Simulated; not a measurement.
Ionisation of the rutherfordium ion Rf2+, [Rn] 5f14 7s2, to [Rn] 5f14 7s1 as the strength of local exchange is varied. Calculated with a radial shooting solver on a logarithmic mesh with Libxc functionals: scalar-relativistic Kohn-Sham, Slater X-alpha exchange (alpha = 2/3 is LDA exchange), no correlation, spin-polarised, spherical densities, point nucleus.

alpha	E(Rf2+) (hartree)	exchange (hartree)	IE (eV)	-e of the level emptied (eV)	<r> of it (bohr)
0.555	-38399.0407	-467.7440	22.037	18.560 (7s)	2.890
0.599	-38436.5456	-505.3421	22.407	18.952 (7s)	2.868
0.667	-38494.5832	-563.5969	22.984	19.565 (7s)	2.834
0.768	-38580.9550	-650.4551	23.854	20.493 (7s)	2.786
0.864	-38663.2381	-733.3815	24.694	21.393 (7s)	2.743
0.895	-38689.8476	-760.2363	24.969	21.688 (7s)	2.729
0.978	-38761.1859	-832.3221	25.710	22.486 (7s)	2.693
1.037	-38811.9790	-883.7265	26.243	23.061 (7s)	2.668

NIST Atomic Spectra Database: 23.84 eV (theoretical). The Delta-SCF value meets it near alpha = 0.77.

Beside tabulated values, note that scalar-relativistic runs lack spin-orbit coupling.

Timing: 16 timed runs behind this took 0.36 to 0.39 s of wall time each (median 0.37 s), on one thread (processor not recorded).
